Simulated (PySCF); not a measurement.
Several orderings of computed values.

Each SMILES stands for a single optimised conformer of the isolated species, non-relativistic unless stated. Electronic properties by PySCF.

The conformers computed, where there is a choice (atom-mapped SMILES and torsion angles):
- `[CH3:1]/[C:2]([SiH3:3])=[C:4](/[Cl:5])[CH2:6][C:7]([F:8])([F:9])[F:10]`: C2–C4–C6–C7 -89°, C4–C6–C7–F8 59°
- `[CH3:1][C@@H:2]([OH:3])[C:4](=[O:5])[O:6][C:7]([CH3:8])([CH3:9])[CH3:10]`: C1–C2–C4–O5 -108°, C2–C4–O6–C7 -178°, C4–O6–C7–C8 60°, H–O3–C2–C1 102°
- `[CH2:1]=[N:2][C:3]1=[CH:4][C:5](=[O:6])[C:7](=[O:8])[CH:9]=[CH:10]1`: C1–N2–C3–C4 63°
- `[O:1]=[C:2]([c:3]1[cH:4][cH:5][cH:6][cH:7][cH:8]1)[C:9]([F:10])([F:11])[F:12]`: O1–C2–C3–C4 0°, O1–C2–C9–F10 120°
- `[CH2:1]=[CH:2][S:3][C@@H:4]([CH3:5])[CH2:6][S@:7]([CH3:8])=[O:9]`: C1–C2–S3–C4 -178°, C2–S3–C4–C5 142°, S3–C4–C6–S7 63°, C4–C6–S7–C8 170°

The conformers of `C[C@@H]1C[C@@H](CO)[C@@H]2C[C@@H]21`, `CC/C=C/CO[SiH2]P` and `O[C@H]1CC12CCCCC2` aren't listed.

(1) Rank by HOMO–LUMO gap, lowest first (PBE0/pcSseg-1 at GFN2-xTB geometries).
A. `O=C1C(C=C(C=C1)N=C)=O`
B. `C[C@@H]1C[C@@H](CO)[C@@H]2C[C@@H]21`
C. `C[C@@H](O)C(=O)OC(C)(C)C`
D. `O[C@H]1CC12CCCCC2`
E. `CC/C=C/CO[SiH2]P`
F. `c1c(cccc1)C(=O)C(F)(F)F`
G. `C/C([SiH3])=C(/Cl)CC(F)(F)F`

(2) Give the two extremes of that set in kcal/mol.

(3) Rank by HOMO energy, lowest first (PBE0/pcSseg-1 at GFN2-xTB geometries).
A. `C[C@@H](O)C(=O)OC(C)(C)C`
B. `C[C@@H]1C[C@@H](CO)[C@@H]2C[C@@H]21`
C. `C=CS[C@@H](C)C[S@](C)=O`
D. `CC/C=C/CO[SiH2]P`
E. `Clc1ccncn1`
F. `O=C(c1ccccc1)C(F)(F)F`
G. `O[C@H]1CC12CCCCC2`

(4) By how much do the two ends of that ranking differ?

(5) Rank by smallest rotational constant, highest first (GFN2-xTB).
A. `Clc1ccncn1`
B. `C/C([SiH3])=C(/Cl)CC(F)(F)F`
C. `C[C@@H](O)C(=O)OC(C)(C)C`
D. `[S@@](C[C@H](C)SC=C)(=O)C`

(6) Rank by dipole moment, highest first (PBE0/pcSseg-1 at GFN2-xTB geometries).
A. `[SiH3]/C(C)=C(\Cl)CC(F)(F)F`
B. `C[C@@H](O)C(=O)OC(C)(C)C`
C. `O=C(C1=CC=CC=C1)C(F)(F)F`
D. `n1cnc(cc1)Cl`

## Answers

(1) A (3.61 eV), F (5.57 eV), G (6.73 eV), E (7.46 eV), C (7.87 eV), D (8.45 eV), B (8.98 eV).

(2) `C=NC1=CC(=O)C(=O)C=C1`: 83 kcal/mol; `C[C@@H]1C[C@@H](CO)[C@@H]2C[C@@H]21`: 207 kcal/mol.

(3) F (-8.10 eV), E (-7.90 eV), A (-7.73 eV), B (-7.58 eV), D (-7.37 eV), G (-7.09 eV), C (-6.15 eV).

(4) By 1.95 eV, between `C=CS[C@@H](C)C[S@](C)=O` and `O=C(c1ccccc1)C(F)(F)F`.

(5) A (1.313 GHz), C (0.726 GHz), D (0.638 GHz), B (0.503 GHz).

(6) C (4.12 D), B (3.40 D), A (2.48 D), D (2.04 D).

Timing: 9 timed runs behind this (PBE0/pcSseg-1 NMR shielding; inputs of 10 to 24 atoms) took 12 s to 1.9 min of wall time each (median 49 s), on one thread of various AMD EPYC, Arm Neoverse and Intel Xeon processors (where recorded). Some hosts were shared with other jobs, which can slow a run.
